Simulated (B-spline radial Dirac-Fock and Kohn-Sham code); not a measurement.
## Compton profile of Pu⁴⁺

System: the Pu⁴⁺ ion, [Rn] 5f2 7s2 (an excited configuration).

Method: the impulse approximation on configuration-average Dirac-Fock orbitals. Computed with an atomic code on a B-spline grid. pz is in atomic units of momentum; subshell profiles are per electron, for a selection of subshells; open shells are spread over both j values by their weights.

```
 pz   J total   J 3p3/2   J 3d5/2   J 5p1/2   J 7s1/2
  0     10.82    0.0369    0.0245     0.148      1.01
0.1     10.70    0.0369    0.0245     0.148     0.959
0.2     10.38    0.0369    0.0245     0.148     0.817
0.3     9.924    0.0369    0.0245     0.148     0.628
0.4     9.437    0.0369    0.0245     0.148     0.438
0.5     8.984    0.0369    0.0245     0.147     0.285
0.6     8.597    0.0369    0.0245     0.147     0.183
0.8     7.983    0.0369    0.0245     0.146     0.109
  1     7.430    0.0369    0.0245     0.144     0.105
1.2     6.859    0.0369    0.0245     0.142    0.0925
1.4     6.316    0.0369    0.0245     0.137    0.0654
1.6     5.855    0.0369    0.0245     0.131    0.0388
1.8     5.491    0.0369    0.0245     0.124    0.0218
  2     5.200    0.0369    0.0245     0.116    0.0140
2.5     4.600    0.0368    0.0245    0.0909    0.0114
  3     4.013    0.0367    0.0245    0.0651   0.00930
  4     3.007    0.0362    0.0245    0.0273   0.00267
  5     2.428    0.0353    0.0245    0.0132   0.00130
  7     1.813    0.0319    0.0242    0.0109  0.000848
 10     1.122    0.0237    0.0228   0.00417  0.000163
 15    0.5554   0.00973    0.0174   0.00112  9.34e-05
 20    0.3193   0.00316    0.0109  0.000801  1.99e-05
 30    0.1295   0.00160   0.00305  0.000104  1.21e-05
 40   0.06261   0.00128  0.000766  6.51e-05  3.82e-06
 60   0.02067  0.000380  6.01e-05  3.68e-05    < 1e-6
100  0.004958  2.93e-05  1.21e-06  5.42e-06    < 1e-6
```

J(0) = 10.82. The 7s1/2 subshell gives the largest part, 19 %.

Mean momentum ⟨p⟩ by subshell (a.u.): 1s1/2 116, 2s1/2 41.2, 2p1/2 53.4, 2p3/2 42.4, 3s1/2 20.4, 3p1/2 24.2, 3p3/2 20.9, 3d3/2 25.1, 3d5/2 24.2, 4s1/2 10.9, 4p1/2 12.3, 4p3/2 10.9, 4d3/2 12.3, 4d5/2 11.9, 4f5/2 13.0, 4f7/2 12.8, 5s1/2 5.51, 5p1/2 5.93, 5p3/2 5.31, 5d3/2 5.43, 5d5/2 5.25, 5f5/2 4.46, 5f7/2 4.39, 6s1/2 2.56, 6p1/2 2.63, 6p3/2 2.31, 7s1/2 1.19.
